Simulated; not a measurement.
All-electron atom: the gadolinium ion Gd34+ in [Ne] 3s2 3p5 3d10 4s2 4d1 (not the ground configuration). Calculated with a radial shooting solver on a logarithmic mesh with Libxc functionals: scalar-relativistic Kohn-Sham, BLYP, spin-polarised, spherical densities, finite nucleus; open shells are filled with parallel spins first (spin-orbit coupling, left out, can overturn this in heavy ions); Fermi nuclear charge, rms radius 5.1569 fm.

Normalised radial functions P(r) = r R(r), r in bohr:

r,3p up,3p down,4s down
0.002958,0.0357,0.0357,0.2840
0.003761,0.0536,0.0536,0.3306
0.004781,0.0802,0.0802,0.3779
0.006078,0.1195,0.1194,0.4214
0.007788,0.1786,0.1786,0.4551
0.009901,0.2604,0.2604,0.4663
0.01259,0.3732,0.3732,0.4433
0.016,0.5231,0.5231,0.3707
0.02034,0.7110,0.7109,0.2347
0.02586,0.9274,0.9273,0.0297
0.03287,1.1434,1.1434,-0.2312
0.04212,1.3058,1.3057,-0.5120
0.05355,1.3138,1.3137,-0.7079
0.06808,1.0712,1.0711,-0.7156
0.08654,0.5053,0.5051,-0.4412
0.11,-0.3547,-0.3549,0.1070
0.1399,-1.3183,-1.3184,0.7365
0.1792,-2.0747,-2.0745,1.0830
0.2278,-2.2619,-2.2618,0.7694
0.2896,-1.8587,-1.8589,-0.1806
0.3682,-1.1392,-1.1393,-1.2537
0.4681,-0.4984,-0.4982,-1.7465
0.595,-0.1448,-0.1446,-1.4145
0.7625,-0.0235,-0.0235,-0.6900
0.9694,-0.0021,-0.0021,-0.2035
1.232,-0.0001,-0.0001,-0.0326
1.567,0.0000,0.0000,-0.0024

3p up: eigenvalue -2861.3 eV, 1 radial node at r = 0.100 bohr, <r> = 0.237 bohr, 90 % of the charge inside 0.353 bohr. 3p down: eigenvalue -2856.0 eV, 1 radial node at r = 0.100 bohr, <r> = 0.237 bohr, 90 % of the charge inside 0.353 bohr. 4s down: eigenvalue -1478.6 eV, 3 radial nodes at r = 0.0266, 0.106, 0.279 bohr, <r> = 0.483 bohr, 90 % of the charge inside 0.682 bohr.

Run time: the run behind this took 0.17 s on one thread (processor not recorded).
